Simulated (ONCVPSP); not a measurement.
Transferability test, ONCV potential for silver

Ag (Z = 47), optimised norm-conserving Vanderbilt (ONCV), made with ONCVPSP 4.0.1 (PBE, scalar-relativistic). Core [Kr], reference 4d10 5s1. Waves: 5s: rc 2.35 bohr, ncon 3, nbas 7, qcut 2.2 1/bohr, 1 projector; p scattering state at 0.08 Ha: rc 2.35 bohr, ncon 4, nbas 7, qcut 2.9 1/bohr, 2 projectors, debl 2.9 Ha; 4d: rc 1.70 bohr, ncon 3, nbas 8, qcut 8.9 1/bohr, 2 projectors, debl 0.7 Ha. Local part: polynomial inside 1.35 bohr (lpopt 1, dvloc0 0 Ha). Core correction: none.

Energies are relative to the spin-unpolarised reference configuration 4d10 5s1; without spin polarisation the order of configurations can differ from experiment.

| valence configuration | charge | ΔE all-electron (eV) | error AE − PS (meV) |
| --- | --- | --- | --- |
| 4d10 5s0 | +1 | 7.757 | +9.6 |
| 4d9 5s0 | +2 | 29.871 | +12 |
| 4d8 5s0 | +3 | 66.064 | -88 |
| 4d9 5s1 | +1 | 13.152 | -17 |

Note: ghosts flagged at negative energy: s at -52.6 eV; GHOST(+) flagged for p at 83.4 eV. A true bound ghost makes a file unfit for plane-wave use.

Cost: the ONCVPSP run behind this took 4.6 s of wall time on one thread (processor not recorded).
